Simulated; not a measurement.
Two isomers of CH6FGeNS: A = `C[S][GeH]([NH2])[F]`, B = `[NH2][GeH2][S]CF`.

Computed with an electronic-structure code on PBE0-D4/def2-TZVP structures; ΔE is electronic, products minus reactants. CCSD(T)/CBS is the MP2 limit (def2-TZVPP, def2-QZVPP) plus CCSD(T) − MP2 in def2-TZVPP, frozen cores. Functionals use def2-TZVPP. B3LYP here is the variant with VWN-RPA as its local correlation; programs differ in this. For Ge outer-core shells are correlated without core-valence functions, which leaves a few kJ/mol of doubt a bond. Scalar relativity is left out up to krypton. Each species was taken in one conformer, which may not be the lowest.

A:

Z-matrix (Å, degrees):
```
C
S 1 1.818
H 1 1.089 2 110.4
H 1 1.089 2 106.6 3 118.8
H 1 1.089 2 110.6 3 -122.1
Ge 2 2.187 1 99.7 3 78.7
F 6 1.742 2 111.5 1 -64.5
N 6 1.822 2 109.4 1 46.5
H 6 1.537 2 109.0 1 178.7
H 8 1.011 6 114.1 2 -160.0
H 8 1.010 6 115.5 2 71.0
```

B:

Z-matrix (Å, degrees):
```
Ge
S 1 2.244
N 1 1.829 2 115.5
H 1 1.537 2 105.9 3 118.8
H 1 1.532 2 105.7 3 -119.5
C 2 1.795 1 97.8 3 -76.1
H 3 1.012 1 113.6 2 -66.1
H 3 1.012 1 112.8 2 57.3
F 6 1.381 2 112.6 1 67.4
H 6 1.092 2 111.0 1 -53.1
H 6 1.092 2 107.2 1 -173.6
```

(1) Which isomer does CCSD(T)/CBS put lower? Give the gap. (Estimate.)

(2) Give E(B) − E(A) in kcal/mol with B2PLYP, B3LYP, ωB97M-V, PBE0-D4, B3LYP-D4, PBE-D4, MP2/def2-TZVPP. (Best estimate.)

Largest T1 diagnostic: 0.012.

Results:

(1) The program gave: A, by 37.1 kcal/mol.

(2) The program gave: B2PLYP 36.7, B3LYP 35.2, ωB97M-V 35.9, PBE0-D4 34.9, B3LYP-D4 35.5, PBE-D4 33.5, MP2/def2-TZVPP 38.6. None reverses the order clearly.

From PBE to PBE0 (25 % exact exchange), in def2-TZVPP and without D4, E(B) − E(A) moves by +1.4 kcal/mol.

Wall-clock times of runs on species here (11 atoms): PBE-D4/def2-TZVPP single point (2 runs), 4.6 to 5 s each on 2 threads; MP2/def2-QZVPP single point (2 runs), 3.6 to 6.5 s each on one NVIDIA H100 GPU, with 2 threads; B3LYP-D4/def2-TZVPP single point (2 runs), 11 s each on 2 threads; PBE0-D4/def2-TZVP relaxation (2 runs), 20 to 27 s each on one NVIDIA H100 GPU, with 2 threads. The processor was AMD EPYC 7R13. The hosts and some GPUs were shared, so the times are rough. The program was a development build.
